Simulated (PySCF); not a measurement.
C6H4FNO2.
Bonds: O1–N2 (double), N2–O3, N2–C4, C4–C5 (aromatic), C5–C6 (aromatic), C6–C7 (aromatic), C7–F8, C7–C9 (aromatic), C9–C10 (aromatic), C4–C10 (aromatic). Hydrogens: H11 on C5; H12 on C6; H13 on C9; H14 on C10.

Linear response at CAM-B3LYP/def2-SVPD (PySCF, frozen core in the response, non-relativistic). Geometry: PBE0-D3(BJ)/def2-SVP; no solvent, vibrations or thermal averaging.

Static isotropic polarisability: 85.60 au (12.68 Å³), principal values 47.6, 94.5, 114.7 au.

Task: What is the polarisability at 1064 nm and at the sodium D line?

Result: 86.78 au at 1064 nm (+1.4 %), 89.75 au at 589.3 nm (+4.8 %). The rise at 589.3 nm is 3.52 times that at 1064 nm; a pure ω² law gives 3.26. The lowest singlet lies at 302 nm, shorter than both wavelengths.

Task: What is the isotropic C6 coefficient between two such molecules, C6 = (3/π)∫α(iω)² dω?

Result: 2860 au (Eh·bohr⁶) by a ten-point quadrature over imaginary frequencies, which is 1710 eV·Å⁶ or 165 J·nm⁶/mol.

Task: Which effective excitation energy ω̄ makes London's formula C6 = (3/4)α²ω̄ exact here?

Result: ω̄ = 4·C6/(3α²) = 0.520 Eh = 14.2 eV. A one-pole form α(ω) = α/(1 − ω²/ω̄²) fitted to the 1064 nm value gives 10.0 eV.

Task: How many electrons N does the Slater–Kirkwood formula C6 = (3/4)·√N·α^(3/2) need to give this C6?

Result: N = (4·C6/3)²/α³ = 23.2; the species has 72 electrons in all.

Task: How anisotropic is the static polarisability, by Δα² = ½[(α1 − α2)² + (α2 − α3)² + (α3 − α1)²]?

Result: Δα = 59.6 au, or 0.70 of the isotropic value.

Task: What molar refraction at the D line follows from R = (4π/3)·N_A·α′, with α′ the polarisability volume?

Result: α′ = 13.30 Å³ gives R = 33.55 cm³/mol, for isolated, non-vibrating species.

Conformer computed: `[O:1]=[N+:2]([O-:3])[c:4]1[cH:5][cH:6][c:7]([F:8])[cH:9][cH:10]1`: O1–N2–C4–C5 178°.

The TDDFT CAM-B3LYP/def2-SVPD run behind this (14 atoms in its input) took 66 s on one thread of Arm Neoverse V1, with a peak memory of 1.2 GiB. The host was shared, so the time is rough.
